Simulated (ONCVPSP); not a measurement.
PBE ONCV dataset for cadmium, scalar-relativistic all-electron reference.

* Element: Cd
* Generator: ONCVPSP 4.0.1
* Type: optimised norm-conserving Vanderbilt (ONCV)
* Functional: PBE
* Relativity: scalar-relativistic
* Frozen core: [Kr]
* Valence charge: 12
* Reference configuration: 4d10 5s1 (charge +1)
* Partial waves: 5s: rc 1.90 bohr, ncon 4, nbas 7, qcut 2.7 1/bohr, 3 projectors, debl 3.4 Ha; p scattering state at 0.09 Ha: rc 1.70 bohr, ncon 4, nbas 8, qcut 4 1/bohr, 3 projectors, debl 1.3 Ha; 4d: rc 1.20 bohr, ncon 4, nbas 8, qcut 7.9 1/bohr, 2 projectors, debl 1.1 Ha
* Local potential: polynomial inside 1.20 bohr (lpopt 5, dvloc0 0 Ha)
* Core correction: none

Task: Is a potential produced?

Result: No. ONCVPSP 4.0.1 stopped with "optimize: ERROR ps0norm > uunorm, code will stop": the continuity conditions at rc already need more norm inside rc than the all-electron wave has, so norm conservation cannot be met. It happened in the p channel.

The ONCVPSP run behind this lasted 0.72 s of wall time on one thread (processor not recorded).
